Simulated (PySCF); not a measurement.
Isomers of C7H12O, one GFN2-xTB conformer each. Single-point energies are computed at PBE0/pcSseg-1 (PySCF, gas phase, no added dispersion term), electronic only.

Question: Rank them by PBE0/pcSseg-1 energy, lowest first (kcal/mol).
A. `[CH3:1][C@@H:2]1[CH2:3][CH2:4][CH2:5][C:6](=[O:7])[CH2:8]1` with C1–C2–C3–C4 179°, C2–C3–C4–C5 59°, C3–C4–C5–C6 -55°, C4–C5–C6–O7 -125° (3-methylcyclohexanone)
B. `[CH2:1]=[CH:2][C@@H:3]1[CH2:4][CH2:5][O:6][C@@H:7]1[CH3:8]` with C1–C2–C3–C4 -128°, C2–C3–C4–C5 -88°, C3–C4–C5–O6 -13°, C4–C5–O6–C7 -12°, C5–O6–C7–C8 156°
C. `[CH3:1][CH:2]([CH3:3])[C:4]1=[CH:5][CH2:6][O:7][CH2:8]1` with C1–C2–C4–C5 112°
D. `[CH3:1][CH2:2][C@@:3]12[CH2:4][C@@H:5]1[C@@H:6]2[O:7][CH3:8]` with C1–C2–C3–C4 95°, C5–C6–O7–C8 -144°
E. `[CH3:1][C:2](=[O:3])[CH2:4][CH:5]1[CH2:6][CH2:7][CH2:8]1` with C1–C2–C4–C5 94°, C2–C4–C5–C6 -81°, C4–C5–C6–C7 -132°, C5–C6–C7–C8 12°, C6–C7–C8–C5 -12°, C4–C5–C8–C7 133°

Answer: A (0.0), E (25.5), C (29.2), B (30.4), D (64.2).

As drawn, the lowest has a C=O bond, which the highest lacks; the highest has a three-membered ring and a quaternary carbon, which the lowest lacks. Neighbours under 2.5 kcal/mol apart (CC(C)C1=CCOC1 and C=C[C@@H]1CCO[C@@H]1C) can change places with a better method, another conformer or zero-point energy. GFN2-xTB itself gives, in the same order: 0.0, 20.6, 20.0, 24.4, 56.5. Both levels put the same isomer lowest; measured from each level's own lowest isomer, the values differ by up to 9.2 kcal/mol (CC(C)C1=CCOC1: 20.0 against 29.2).

Q: Which frontier levels, dipoles and rotational constants go with these structures?

A: 
```tsv
SMILES	HOMO (eV, PBE0/pcSseg-1)	LUMO (eV)	dipole (D)	A, B, C (MHz)
C[C@@H]1CCCC(=O)C1	-6.94	-0.33	3.24	3128, 1746, 1228
CC(=O)CC1CCC1	-7.03	-0.28	2.97	4378, 1163, 1034
CC(C)C1=CCOC1	-6.54	0.57	2.05	4041, 1297, 1250
C=C[C@@H]1CCO[C@@H]1C	-7.00	0.38	1.49	2831, 1912, 1354
CC[C@@]12C[C@@H]1[C@@H]2OC	-7.02	1.44	1.88	2720, 1738, 1270
```

Run times: 5 timed runs behind this (PBE0/pcSseg-1 NMR shielding; inputs of 20 atoms) took 28 to 65 s of wall time each (median 41 s), on one thread of various Arm Neoverse processors. The hosts were shared with other jobs.
